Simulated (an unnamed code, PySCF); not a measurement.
Energy difference R1 → P1, each structure at its B3LYP-D3(BJ)/def2-TZVP stationary point, reached from a drawn start; harmonic modes at that level show minima.
R1, B2ClH5O (SMILES BOB.Cl) (charge 0, multiplicity 1):
| atom | x (Å) | y (Å) | z (Å) |
|---|---|---|---|
| O | -0.1495 | 0.3305 | 0.7122 |
| B | -1.3015 | -0.3299 | 0.6693 |
| H | -1.5373 | -1.0152 | -0.2886 |
| H | -2.0716 | -0.2308 | 1.5730 |
| B | 1.0585 | 0.8790 | 0.5089 |
| H | 1.1139 | 1.9402 | -0.0289 |
| H | 2.0167 | 0.3033 | 0.9200 |
| H | -0.1183 | -1.0702 | -1.7332 |
| Cl | 0.9889 | -0.8068 | -2.3328 |
P1, B2ClH5O (SMILES BCl.BO) (charge 0, multiplicity 1):
```xyz
9

B     -0.65486    -2.03429     0.00227
H     -0.96185    -3.17419     0.10727
H     -1.42208    -1.13373    -0.01354
Cl     1.04586    -1.66373    -0.13629
B      0.45958     1.52273    -0.40472
H     -0.15653     1.22759    -1.38088
H      1.63500     1.74386    -0.42965
O     -0.24155     1.63413     0.74740
H      0.29634     1.87782     1.50805
```

P less R. No zero-point or thermal terms. One arrangement of each flexible species, with no search for the lowest. No counterpoise correction.

Cores are frozen in the correlated methods. CBS: X⁻³ extrapolation of the correlation energy, Hartree–Fock from the larger set.

Codes used: unnamed code (Gaussian orbitals); PySCF for the D3/D4 terms. All values are computed, each at the level named.

PBE/def2-TZVPPD gives 4.92 kcal/mol for the reaction energy.

Task: Where do these levels fall relative to PBE: PBE-D3(BJ)/def2-TZVPPD, r2SCAN/def2-TZVPPD, PBE0/def2-TZVPPD, wB97M-V/def2-TZVPPD, B2PLYP/def2-TZVPPD, MP2/CBS(aug-cc-pV(T+d)Z, aug-cc-pV(Q+d)Z), MP2/CBS(aug-cc-pV(T+d)Z, aug-cc-pV(Q+d)Z) + ΔCCSD(T)/aug-cc-pV(T+d)Z.

Result: PBE-D3(BJ)/def2-TZVPPD 0.11; r2SCAN/def2-TZVPPD 0.03; PBE0/def2-TZVPPD -0.70; wB97M-V/def2-TZVPPD -0.51; B2PLYP/def2-TZVPPD 0.06; MP2/CBS(aug-cc-pV(T+d)Z, aug-cc-pV(Q+d)Z) -1.56; MP2/CBS(aug-cc-pV(T+d)Z, aug-cc-pV(Q+d)Z) + ΔCCSD(T)/aug-cc-pV(T+d)Z -0.87 kcal/mol. 3 of 7 lie above PBE; the widest gap is to MP2/CBS(aug-cc-pV(T+d)Z, aug-cc-pV(Q+d)Z).

The unnamed code is a first-principles code.
